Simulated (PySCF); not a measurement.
CBr$_{3}$, charge +1, singlet, at a GFN2-xTB geometry (a state made from the parent by changing its charge); PySCF with DF-PBE/pcseg-1.

PySCF was given this input:
```python
from pyscf import gto, scf, dft

mol = gto.M(
    atom='''
Br   -0.89420503    1.58532861    0.04894498
C     0.00008981   -0.00042773    0.01522418
Br   -0.92646503   -1.56696295   -0.03942971
Br    1.82065466   -0.01829233   -0.01212513
''',
    basis='pcseg-1',
    charge=1,
    verbose=4,
    symmetry=True,
)

mf = dft.RKS(mol)
mf.xc = 'pbe'
mf.irrep_nelec = {"A'": 66, 'A"': 44}
mf = mf.density_fit(auxbasis='def2-universal-jkfit')
mf.kernel()
mf.analyze()
```

**Question.** Predict the main parts of the log of this PySCF run.

**Answer.** 
```
PySCF version 2.14.0

[INPUT] verbose = 4
[INPUT] num. atoms = 4
[INPUT] num. electrons = 110
[INPUT] charge = 1
[INPUT] spin (= nelec alpha-beta = 2S) = 0
[INPUT] symmetry True subgroup None
[INPUT] Mole.unit = angstrom
[INPUT] Symbol           X                Y                Z      unit          X                Y                Z       unit  Magmom
[...]
nuclear repulsion = 799.740473528822
point group symmetry = C3v, use subgroup Cs
symmetry origin: [-2.38343829e-09  2.89417501e-09 -3.40491188e-10]
symmetry axis x: [ 0.99993029 -0.01005981 -0.00618149]
symmetry axis y: [ 0.00589684 -0.02808386  0.99958818]
symmetry axis z: [-0.01022927 -0.99955495 -0.02802259]
num. orbitals of irrep A' = 56
num. orbitals of irrep A" = 39
number of shells = 12
number of NR pGTOs = 271
number of NR cGTOs = 95
basis = pcseg-1
ecp = {}

******** <class 'pyscf.df.df_jk.DFSymAdaptedRKS'> ********
method = DFSymAdaptedRKS
initial guess = minao
damping factor = 0
level_shift factor = 0
DIIS = <class 'pyscf.scf.diis.CDIIS'>
diis_start_cycle = 1
diis_space = 8
diis_damp = 0
SCF conv_tol = 1e-09
SCF conv_tol_grad = None
SCF max_cycles = 50
direct_scf = False
XC library pyscf.dft.libxc version 7.1.2
    S. Lehtola, C. Steigemann, M. J. T. Oliveira, and M. A. L. Marques,  SoftwareX 7, 1–5 (2018)
XC functionals = pbe
    J. P. Perdew, K. Burke, and M. Ernzerhof,  Phys. Rev. Lett. 77, 3865 (1996)
    J. P. Perdew, K. Burke, and M. Ernzerhof,  Phys. Rev. Lett. 78, 1396 (1997)
    J. P. Perdew, K. Burke, and M. Ernzerhof,  Phys. Rev. Lett. 77, 3865 (1996)
    J. P. Perdew, K. Burke, and M. Ernzerhof,  Phys. Rev. Lett. 78, 1396 (1997)
radial grids:
    Treutler-Ahlrichs [JCP 102, 346 (1995); DOI:10.1063/1.469408] (M4) radial grids

becke partition: Becke, JCP 88, 2547 (1988); DOI:10.1063/1.454033
pruning grids: <function nwchem_prune>
grids dens level: 3
symmetrized grids: True
atomic radii adjust function: <function treutler_atomic_radii_adjust>
small_rho_cutoff = 0
Freeze 110 electrons in irreps ["A'", 'A"']
    0 free electrons in irreps
Set gradient conv threshold to 3.16228e-05
Initial guess from minao.
tot grids = 75392
init E= -7755.67840953653
HOMO (A') = -0.154293967711839  LUMO (A") = -0.277740234589892  gap/eV = -3.35914

WARN: A' HOMO -0.154293967711839 > system LUMO -0.277740234589892

WARN: A" LUMO -0.277740234589892 < system HOMO -0.154293967711839

cycle= 1 E= -7757.84740858398  delta_E= -2.17  |g|= 0.375  |ddm|= 3.34
[...]

WARN: A' HOMO -0.32446447321499 > system LUMO -0.499040905134402

WARN: A" LUMO -0.499040905134402 < system HOMO -0.32446447321499

cycle= 46 E= -7757.8783597284  delta_E= -0.000643  |g|= 0.0924  |ddm|= 0.0164
HOMO (A') = -0.324392691873759  LUMO (A") = -0.500378321023339  gap/eV = -4.78881

WARN: A' HOMO -0.324392691873759 > system LUMO -0.500378321023339

WARN: A" LUMO -0.500378321023339 < system HOMO -0.324392691873759

cycle= 47 E= -7757.87862367184  delta_E= -0.000264  |g|= 0.0862  |ddm|= 0.0846
HOMO (A') = -0.323026067565831  LUMO (A") = -0.501095681593351  gap/eV = -4.84552

WARN: A' HOMO -0.323026067565831 > system LUMO -0.501095681593351

WARN: A" LUMO -0.501095681593351 < system HOMO -0.323026067565831

cycle= 48 E= -7757.75599575985  delta_E= 0.123  |g|= 0.345  |ddm|= 2.55
HOMO (A') = -0.323694623779943  LUMO (A") = -0.501221912765235  gap/eV = -4.83076

WARN: A' HOMO -0.323694623779943 > system LUMO -0.501221912765235

WARN: A" LUMO -0.501221912765235 < system HOMO -0.323694623779943

cycle= 49 E= -7757.87158732323  delta_E= -0.116  |g|= 0.0647  |ddm|= 2.29
HOMO (A') = -0.323600386119254  LUMO (A") = -0.501709216796904  gap/eV = -4.84659

WARN: A' HOMO -0.323600386119254 > system LUMO -0.501709216796904

WARN: A" HOMO -0.501927476464077 > system LUMO -0.501709216796904

WARN: A" LUMO -0.501709216796904 < system HOMO -0.323600386119254

cycle= 50 E= -7757.77883982499  delta_E= 0.0927  |g|= 0.32  |ddm|= 2.53
SCF not converged.
SCF energy = -7757.77883982499
**** SCF Summaries ****
Total Energy =                       -7757.778839824989518
Nuclear Repulsion Energy =             799.740473528822463
One-electron Energy =               -12365.472767795610707
Two-electron Energy =                 3807.953454441797476
Two-electron Coulomb Energy =         4085.809930487478141
DFT Exchange-Correlation Energy =     -277.856476045680779
HOMO-LUMO gap [eV] =                    -4.846588145140329
Wave-function symmetry = A'
occupancy for each irrep:     A'   A"
                              33   22
**** MO energy ****
[...]
 ** Mulliken pop on meta-lowdin orthogonal AOs  **
 ** Mulliken pop  **
 ** Mulliken atomic charges  **
charge of    0Br =      0.83021
charge of    1C =     -0.60935
charge of    2Br =      0.83021
charge of    3Br =     -0.05108

WARN: System has nonzero charge 1; the dipole moment is origin-dependent.
Location of origin: [0. 0. 0.]

Dipole moment(X, Y, Z, Debye): -7.53015,  0.07720, -0.00506
```

Convergence was not reached.
